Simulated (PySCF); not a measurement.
Geometries of 2 isomers of C3H4F2Si, from PBE0-D3(BJ)/def2-SVP geometry optimisation, gas phase in PySCF 2.14.0. One conformer each, no zero-point energy, no frequencies.

Question: Which is lower in electronic energy at this level?
A.
```xyz
10
angstrom
F      1.833   -2.251    0.908
C      1.793   -1.350   -0.119
C      0.626   -0.480   -0.032
C     -0.343    0.255    0.027
Si    -1.795    1.356    0.122
F     -1.818    2.285   -1.209
H      2.711   -0.737   -0.096
H      1.774   -1.897   -1.078
H     -3.045    0.554    0.149
H     -1.685    2.246    1.306
```
B.
```xyz
10
angstrom
F      2.904    0.738    0.045
C      2.198   -0.408    0.117
F      2.615   -1.092    1.202
C      0.762   -0.124    0.212
C     -0.437    0.077    0.258
Si    -2.246    0.389    0.367
H      2.424   -1.011   -0.781
H     -2.915   -0.204   -0.826
H     -2.483    1.859    0.404
H     -2.771   -0.244    1.609
```

Answer: A. That is `[SiH2](F)C#CCF`, 36.0 kcal/mol below the other.

```csv
SMILES,atoms numbered as above,E (Eh),relative (kcal/mol),relative (kJ/mol),dipole (D)
FCC#C[SiH2]F,[F:1][CH2:2][C:3]#[C:4][SiH2:5][F:6],-605.10461,0.0,0.0,0.85
FC(F)C#C[SiH3],[F:1][CH:2]([F:3])[C:4]#[C:5][SiH3:6],-605.04723,36.0,150.7,1.93
```

As drawn, the lower has an Si–F bond, which the higher lacks; the higher has two fluorines on one carbon, which the lower lacks.

Of two timed runs behind this (PBE0-D3(BJ)/def2-SVP geometry optimisation; inputs of 10 atoms), the shorter took 29 s of wall time and the longer 33 s, on one thread of AMD EPYC 9R45 or Arm Neoverse V1. The hosts were shared, so the times are rough.
